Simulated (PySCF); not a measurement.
# 17O chemical shifts

Theory: GIAO PBE0/pcSseg-1 shieldings, GFN2-xTB geometry, in PySCF 2.14.0 with density-fitted response routines (non-relativistic, averaged over atoms made equivalent by symmetry, fast rotation or ring inversion, a single conformation, no solvent).

Shieldings were converted by a linear fit to measured shifts: 17O (scatter 10.7 ppm rms, 12.2 ppm with the 3 outliers that the fit left out vs liquid water, solution or neat liquid). Occasional misses reach two or three times the rms, and more in compound classes unlike the fitted ones.

Question: Give the 17O shifts of `CC/C=C/CO[SiH2]P`, `C=CC[P@@](C)(=O)C[SiH3]`, `CC(=O)Oc1cccs1`, `COC(=O)OCC(C)(C)C`, `COC(=O)C(=O)OC1CCC1`.

Answer: 
```csv
compound,environment,δ (ppm)
CC/C=C/CO[SiH2]P,"oxygen bonded to C, Si",-12.3
C=CC[P@@](C)(=O)C[SiH3],P=O oxygen,64.1
[CH3:1][C:2](=[O:3])[O:4][c:5]1[cH:6][cH:7][cH:8][s:9]1,O3: ester carbonyl oxygen,383.2
[CH3:1][C:2](=[O:3])[O:4][c:5]1[cH:6][cH:7][cH:8][s:9]1,O4: ester alkoxy oxygen,175.4
[CH3:1][O:2][C:3](=[O:4])[O:5][CH2:6][C:7]([CH3:8])([CH3:9])[CH3:10],O4: ester carbonyl oxygen,227.2
[CH3:1][O:2][C:3](=[O:4])[O:5][CH2:6][C:7]([CH3:8])([CH3:9])[CH3:10],O5: ester alkoxy oxygen,107.8
[CH3:1][O:2][C:3](=[O:4])[O:5][CH2:6][C:7]([CH3:8])([CH3:9])[CH3:10],O2: ester alkoxy oxygen,91.5
[CH3:1][O:2][C:3](=[O:4])[C:5](=[O:6])[O:7][CH:8]1[CH2:9][CH2:10][CH2:11]1,O4: ester carbonyl oxygen,345.3
[CH3:1][O:2][C:3](=[O:4])[C:5](=[O:6])[O:7][CH:8]1[CH2:9][CH2:10][CH2:11]1,O6: ester carbonyl oxygen,343.2
[CH3:1][O:2][C:3](=[O:4])[C:5](=[O:6])[O:7][CH:8]1[CH2:9][CH2:10][CH2:11]1,O7: ester alkoxy oxygen,183.3
[CH3:1][O:2][C:3](=[O:4])[C:5](=[O:6])[O:7][CH:8]1[CH2:9][CH2:10][CH2:11]1,O2: ester alkoxy oxygen,132.7
```

Question: Match the shifts 476.2, 249.6, 41.9, -7.6 ppm to `COC(F)(F)C(F)(F)C(F)(F)F`, `O[C@H]1CC12CCCCC2`, `C=C/C(F)=C(/C)C(=O)Cl`, `CC#CPc1ccco1`.

Answer: 476.2: C=C/C(F)=C(/C)C(=O)Cl (carbonyl oxygen); 249.6: CC#CPc1ccco1 (aromatic ring oxygen); 41.9: COC(F)(F)C(F)(F)C(F)(F)F (ether oxygen); -7.6: O[C@H]1CC12CCCCC2 (alcohol oxygen).

Time and hardware: 9 timed runs behind this (PBE0/pcSseg-1 NMR shielding; inputs of 15 to 24 atoms) needed 30 s to 2 min of wall time each (median 50 s), on one thread of various Arm Neoverse and Intel Xeon processors (where recorded). Some hosts were shared with other jobs, which can slow a run.
